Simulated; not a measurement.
Reaction (formal exchange of groups at a Ga–C bond): `[I][GaH][CH]1CO1` + `FCI` → `[I][GaH][I]` + `FCC1CO1`

Calculated with an electronic-structure code (gas phase, PBE0-D4/def2-TZVP geometries, no zero-point term in ΔE). CBS: MP2 limit from def2 TZ/QZ plus the TZ coupled-cluster correction, frozen cores. DFT in def2-TZVPP. HSE06 is defined as in plane-wave codes. def2 core potentials past Kr. For Ga, I outer-core shells are correlated without core-valence functions, which leaves a few kJ/mol of doubt a bond. Scalar relativity is left out up to krypton. One conformer a species, not always the lowest.

**Question.** Is it downhill or uphill in electronic energy at CCSD(T)/CBS, and by how much? (Best estimate.)

**Answer.** Computed: Downhill: ΔE = -42.3 kcal/mol.

**Question.** What do these levels give: r2SCAN0-D4, B2PLYP, HSE06, RPA@PBE/def2-TZVPP, CCSD(T)/def2-SVP, HF/def2-TZVPP? (Best estimate.)

**Answer.** Computed: r2SCAN0-D4 -45.2, B2PLYP -43.3, HSE06 -44.0, RPA@PBE/def2-TZVPP -40.8, CCSD(T)/def2-SVP -48.5, HF/def2-TZVPP -51.5 kcal/mol.

Largest T1 diagnostic among the species: 0.012.

Leaving LDA and LC-ωPBE aside and taking each functional with its dispersion term where it has one, the values, not all of them listed here, spread over 7.8 kcal/mol, from BHLYP-D4 to BLYP-D4. LDA lies −0.8 kcal/mol from PBE without D4. From PBE to PBE0 (25 % exact exchange), in def2-TZVPP and without D4, ΔE moves by −3.5 kcal/mol. The D4 term adds +0.9 kcal/mol with B3LYP and +0.4 kcal/mol with PBE0; it sums over pairs of atoms, weighted by their polarisabilities, and B3LYP, whose exchange is more repulsive, gets the larger term.

B3LYP here is the variant with VWN-RPA as its local correlation; programs differ in this.

Wall-clock times of runs on species here (4 to 10 atoms): BLYP-D4/def2-TZVPP single point (4 runs), 0.6 to 7 s each; BHLYP-D4/def2-TZVPP single point (4 runs), 0.85 to 9 s each; CCSD(T)/def2-SVP single point (4 runs), 0.75 to 17 s each; PBE0-D4/def2-TZVP vibrational analysis (4 runs), 12 s to 4.1 min each. They ran on 2 to 4 threads of various Arm Neoverse and Intel Xeon processors (where recorded). Some hosts were shared with other jobs. The program was a development build.
